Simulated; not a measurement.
The magnesium ion Mg2+, 10 electrons, occupied as [Ne]. All-electron calculation, scalar-relativistic Kohn-Sham, SCAN, spin-polarised, spherical densities, finite nucleus; meta-GGA in the generalised Kohn-Sham scheme; Fermi nuclear charge, rms radius 3.057 fm. Program: a radial shooting solver on a logarithmic mesh with Libxc functionals.

Normalised radial functions P(r) = r R(r), r in bohr:

```
   r/bohr * 2s (the largest magnitude, 1.24, reaches the edge; | marks zero)
 0.004173                             | *
 0.005097                             | *
 0.006275                             |  *
 0.007665                             |  *
 0.009437                             |   *
  0.01153                             |   *
  0.01419                             |    *
  0.01733                             |     *
  0.02134                             |      *
  0.02607                             |       *
  0.03209                             |         *
   0.0392                             |          *
  0.04826                             |           *
  0.05895                             |           *
    0.072                             |           *
  0.08864                             |          *
   0.1083                             |         *
   0.1333                             |      *
   0.1628                             |  *
   0.2005                          *  |
   0.2448                    *        |
   0.3015             *               |
   0.3682       *                     |
   0.4533   *                         |
   0.5537  *                          |
   0.6817    *                        |
   0.8327        *                    |
    1.017             *               |
    1.252                   *         |
    1.529                       *     |
    1.883                          *  |
      2.3                            *|
```

2s: eigenvalue -103.06 eV, 1 radial node at r = 0.179 bohr, <r> = 0.693 bohr, 90 % of the charge inside 1.10 bohr.

Timing: the run behind this took 0.11 s (wall time) on one thread (processor not recorded).
